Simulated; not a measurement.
A set of 12 reactions (substitution), with CCSD(T)/CBS values in kJ/mol:

```csv
reaction,ΔE
`C[S][AlH][OH]` + `CNCN` → `CNCNC` + `[OH][AlH][SH]`,13.6
`[CH3][GeH2][C]#CF` + H₂Se → `FC#C[SeH]` + `[CH3][GeH3]`,75.7
`N=CC(F)([SiH3])S` + NH₃ → `NC(F)([SiH3])S` + `C=N`,34.8
`N/C=N/[SiH3]` + H₂S → `[SiH3]/N=C\S` + NH₃,29.9
`[SiH3]C1=CS1` + NH₃ → `NC1=CS1` + SiH₄,72.3
`CN(C)[SiH](C)C` + `B1[NH][AlH][SiH2]1` → `C[N]1B[SiH2][AlH]1` + `C[SiH2]N(C)C`,76.1
`O=C(Cl)C(F)(F)F` + H–F → `O=C(F)C(F)(F)F` + HCl,-7.3
`CC(O)(F)BCl` + `C=N` → `C=NC(C)(O)F` + `BCl`,4.8
`[CH3][Ge]([F])([F])[Cl]` + `[OH][Ge][SH]` → `C[O][Ge][SH]` + `[F][GeH]([F])[Cl]`,118.6
`N=C(O)[SiH3]` + `[NH2][AlH2]` → `N=C(O)[NH][AlH2]` + SiH₄,-1.4
`CCCSCC` + `NCSS` → `CNCSS` + `CCSCC`,27.3
`CCCSCC` + `C[Se]C=N` → `C/N=C\[Se]C` + `CCSCC`,9.3
```

Isolated molecules relaxed with PBE0-D4/def2-TZVP; ΔE leaves out vibrations. CBS: MP2 limit from def2 TZ/QZ plus the TZ coupled-cluster correction, frozen cores. This one scheme is used for every species. Double bonds are as drawn, so ΔE can hold a change between cis and trans. DFT in def2-TZVPP. B3LYP here is the variant with VWN-RPA as its local correlation; programs differ in this. For Ge, Se outer-core shells are correlated without core-valence functions, which leaves a few kJ/mol of doubt a bond. Scalar relativity is left out up to krypton. Each species was taken in one conformer, which may not be the lowest.

**Question.** Give the mean, mean absolute and largest difference (level minus CCSD(T)/CBS, kJ/mol) for: r2SCAN-D4, ωB97X-V, ωB97M-V, B2PLYP, B3LYP, HF/def2-TZVPP, MP2/def2-TZVPP, CCSD/def2-TZVPP, CCSD(T)/def2-TZVPP, MP2/def2-QZVPP, SCS-MP2/def2-QZVPP, HF/CBS(def2), MP2/CBS(def2), CCSD/CBS(def2). (An estimate is asked.)

**Answer.** The program gave:
| level | mean | mean absolute | largest |
| --- | --- | --- | --- |
| r2SCAN-D4 | -3.7 | 4.7 | -16.2 |
| ωB97X-V | -4.8 | 7.0 | -18.5 |
| ωB97M-V | -2.5 | 4.9 | -13.2 |
| B2PLYP | -3.6 | 4.6 | -11.2 |
| B3LYP | -5.5 | 7.0 | -18.3 |
| HF/def2-TZVPP | -6.3 | 12.3 | -31.7 |
| MP2/def2-TZVPP | -0.2 | 1.9 | -4.2 |
| CCSD/def2-TZVPP | -2.2 | 4.1 | -12.1 |
| CCSD(T)/def2-TZVPP | -2.1 | 2.7 | -7.3 |
| MP2/def2-QZVPP | 1.0 | 2.0 | 5.6 |
| SCS-MP2/def2-QZVPP | -1.0 | 1.3 | -3.1 |
| HF/CBS(def2) | -6.3 | 12.2 | -31.5 |
| MP2/CBS(def2) | 1.9 | 2.8 | 8.6 |
| CCSD/CBS(def2) | -0.1 | 1.8 | -4.8 |

The largest T1 diagnostic in the set is 0.015, for `C[O][Ge][SH]` (customary mark 0.02).

CCSD(T)/CBS is a level of theory with its own doubt, and the functionals carry their triple-zeta basis error, so these figures describe this set and don't rank the functionals.

Wall-clock times of runs on species here (2 to 19 atoms): PBE0-D4/def2-TZVPP single point (42 runs), 0.15 to 11 s each on 2 to 4 threads, plus one NVIDIA H100 GPU for 4 of the runs; B97M-V/def2-TZVPP single point (36 runs), 0.45 to 15 s each on 2 to 4 threads, plus one NVIDIA H100 GPU for 3 of the runs; MP2/def2-QZVPP single point (33 runs), 5.5 to 34 s each on 2 to 4 threads, plus one NVIDIA H100 GPU for 5 of the runs; PBE0-D4/def2-TZVP vibrational analysis (34 runs), 1.2 s to 3.5 min each on 2 to 4 threads, plus one NVIDIA H100 GPU for 2 of the runs. They ran on various AMD EPYC, Arm Neoverse and Intel Xeon processors (where recorded). Some hosts and some GPUs were shared, so the times are rough. The program was a development build.
